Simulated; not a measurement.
## What each rung costs, and what it gives

Saddle point of C$_{2}$H$_{8}$AlN, closed shell (C₂H₈AlN ([CH3][NH][AlH][CH3]) → CH₃Al ([CH2][AlH]) + CH₅N ([CH3][NH2]) (still joined by a long Al–N bond); bonds formed: N2–H5; bonds broken: C4–H5; bonds weakened to dative contacts: Al1–N2), PBE0-D4/def2-TZVP structure:

```csv
atom,x (Å),y (Å),z (Å)
Al1,-1.1571,0.1922,0.8774
N2,0.5391,-0.5284,0.2678
C3,0.5898,-1.2608,-0.9905
C4,-0.4482,1.8785,0.5819
H5,0.4495,0.7131,0.0412
H6,-2.4104,-0.7779,0.8684
H7,1.2649,-0.8309,0.9053
H8,-0.0721,-0.7698,-1.7116
H9,1.5965,-1.2597,-1.4172
H10,0.2546,-2.2962,-0.8869
H11,-1.0085,2.7559,0.2623
H12,0.4019,2.1842,1.2018
```

Barriers are electronic and count from the start structure reached by relaxing down the imaginary mode.

Program: an electronic-structure code. Basis: as named in each row. Cores are frozen in the correlated methods. B3LYP uses VWN-RPA correlation. Extrapolation: Hartree–Fock as exp(−7.88 √X), correlation as X^−2.97.

Times are rough, for one single point on 4 threads of a shared host (Intel Xeon).

The estimate by CCSD(T) at an estimated basis limit (MP2 extrapolated from triple and quadruple zeta, plus CCSD(T) − MP2 in triple zeta) is 297.8 kJ/mol.

| method | basis | time (s) | barrier (kJ/mol) | method less estimate |
| --- | --- | --- | --- | --- |
| HF | STO-3G | under 1 | 524.9 | 227.1 |
| PBE-D4 | STO-3G | under 1 | 359.4 | 61.6 |
| SPW92 | def2-SVP | under 1 | 243.6 | -54.3 |
| B3LYP-D4 | 6-31G | 1 | 295.0 | -2.9 |
| PBE0-D4 | def2-SVP | 2 | 283.7 | -14.1 |
| PBE-D4 | def2-SVP | 2 | 262.7 | -35.1 |
| SPW92 | def2-TZVPP | 2 | 246.0 | -51.9 |
| PBE-D4 | def2-TZVPP | 3 | 264.9 | -33.0 |
| BLYP-D4 | def2-TZVPP | 4 | 278.2 | -19.6 |
| BHLYP-D4 | def2-TZVPP | 4 | 317.6 | 19.7 |
| PBE0-D4 | def2-TZVPP | 4 | 284.8 | -13.1 |
| B3LYP-D4 | def2-TZVPP | 4 | 293.8 | -4.0 |
| wB97M-V | def2-SVP | 5 | 295.5 | -2.4 |
| CAM-B3LYP-D4 | def2-TZVPP | 5 | 303.7 | 5.8 |
| CCSD(T) | def2-SVP | 6 | 305.2 | 7.4 |
| r2SCAN-D4 | def2-TZVPP | 6 | 282.2 | -15.6 |
| r2SCAN0-D4 | def2-TZVPP | 6 | 295.2 | -2.7 |
| B2PLYP | def2-TZVPP | 10 | 299.0 | 1.1 |
| PBE-QIDH | def2-TZVPP | 10 | 298.6 | 0.8 |
| B97M-V | def2-TZVPP | 10 | 297.3 | -0.5 |
| wB97X-V | def2-TZVPP | 11 | 305.6 | 7.8 |
| RPA on PBE | def2-TZVPP | 11 | 295.7 | -2.1 |
| wB97M-V | def2-TZVPP | 12 | 298.2 | 0.4 |
| MP2 | def2-QZVPP | 36 | 294.2 | -3.6 |
| CCSD(T) | def2-TZVPP | 110 | 299.4 | 1.5 |

All methods are single points on the PBE0-D4 structures.

The T1 diagnostic stays at or below 0.015. The restricted Hartree–Fock reference is unstable towards an unrestricted one at one or more of these structures.

Labels in which every atom is bracketed show which atoms are joined, not bond orders.
